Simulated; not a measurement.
Saddle point of CH₃F₄Si, doublet (SiF₄ ([F][Si]([F])([F])[F]) + CH₃ → SiF₃ ([F][Si]([F])[F]) + CH₃F ([CH3][F]); bonds formed: F1–C6; bonds broken: F1–Si2), PBE0-D4/def2-TZVP structure:

| atom | x (Å) | y (Å) | z (Å) |
| --- | --- | --- | --- |
| F1 | 0.7901 | 0.0489 | 0.0139 |
| Si2 | -0.0487 | -1.0914 | -1.1504 |
| F3 | 0.0514 | -2.1881 | -2.3085 |
| F4 | -0.8998 | -1.8034 | -0.0109 |
| F5 | -0.9776 | 0.0434 | -1.7657 |
| C6 | 0.3161 | 1.1416 | 1.1912 |
| H7 | -0.2836 | 1.8368 | 0.6190 |
| H8 | -0.2229 | 0.5047 | 1.8800 |
| H9 | 1.2750 | 1.5075 | 1.5314 |

Energies are electronic, without zero-point energy. Barriers and step energies count from the start structure reached by relaxing down the imaginary mode; all methods use the PBE0-D4 structures, on which another method's saddle can fall below an end. Basis: def2-TZVPP, with def2-QZVPP for the basis limit; cores frozen in the correlated methods; orbitals are unrestricted. B3LYP uses VWN-RPA correlation. Extrapolation: Hartree–Fock as exp(−7.88 √X), correlation as X^−2.97.

```
      method  barrier (eV)  step energy (eV)
       SPW92         1.951             1.626
      PBE-D4         2.199             1.740
     BLYP-D4         2.262             1.840
   r2SCAN-D4         2.629             2.110
      B97M-V         2.710             2.196
     PBE0-D4         2.679             1.950
    B3LYP-D4         2.633             1.994
  r2SCAN0-D4         2.952             2.205
    BHLYP-D4         3.141             2.213
CAM-B3LYP-D4             ?             2.032
     wB97X-V         2.913             2.004
     wB97M-V         2.865             2.096
      B2PLYP             ?             2.086
    PBE-QIDH             ?             2.130
  RPA on PBE         2.823             2.034
          HF         3.916             2.455
         MP2         3.245             2.160
        CCSD         3.280             2.243
     CCSD(T)         3.123             2.184
```

(1) Fill in the withheld barriers. (Judge from chemistry; the value comes from the calculation.)

No T1 diagnostic of these runs exceeds 0.025. ⟨S²⟩ of the unrestricted Hartree–Fock references: 0.75 to 0.77 (a pure state has 0.75).

## Answers

(1) Computed: CAM-B3LYP-D4 2.832; PBE-QIDH 3.098; B2PLYP 2.873 eV. Each is the energy of the saddle less that of the start structure, by the same method.

For comparison, the barrier by CCSD(T) at an estimated basis limit (MP2 extrapolated from triple and quadruple zeta, plus CCSD(T) − MP2 in triple zeta) is 3.079 eV.

Radical steps of this kind take place in plasma deposition and etching.

Labels in which every atom is bracketed show which atoms are joined, not bond orders.

For scale, one of the runs: CCSD(T)/def2-TZVPP, 239 basis functions, launched by `dft run in.yaml --threads 4 --pin off --events-out ev --progress --plain --max-ram 46080MiB --backend cuda --devices 0, --max-vram 37GiB`. The run took 10 s on 4 CPU threads of an AMD EPYC 7R13 and a share of one NVIDIA H100 (shared host), with 0.85 GiB of host memory at its peak.
